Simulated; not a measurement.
Problem. All-electron atom: Cf XC in [He] 2s2 2p4 6s1 (not the ground configuration). Calculated with a radial shooting solver on a logarithmic mesh with Libxc functionals: Dirac Kohn-Sham, PBE, spin-unpolarised, spherical densities, finite nucleus; open shells fill j = l - 1/2 first; Fermi nuclear charge, rms radius 5.84 fm (estimated from 0.836 A^(1/3) + 0.57 fm). Some entries of the table are withheld. Estimate them.

orbital  occ.  eigenvalue (eV)  <r^2> (bohr^2)
1s1/2       2        -146036.0             (1)
2s1/2       2        -35838.01        0.003047
2p1/2       2              (2)             (3)
2p3/2       2              (4)             (5)
6s1/2       1              (6)          0.3250

Solution. 
(1) 1s1/2 <r^2> (bohr^2): 0.0002174
(2) 2p1/2 eigenvalue (eV): -35263.01
(3) 2p1/2 <r^2> (bohr^2): 0.002047
(4) 2p3/2 eigenvalue (eV): -29725.49
(5) 2p3/2 <r^2> (bohr^2): 0.003106
(6) 6s1/2 eigenvalue (eV): -3383.514

Timing: the run behind this took 0.03 s (wall time) on one thread (processor not recorded).
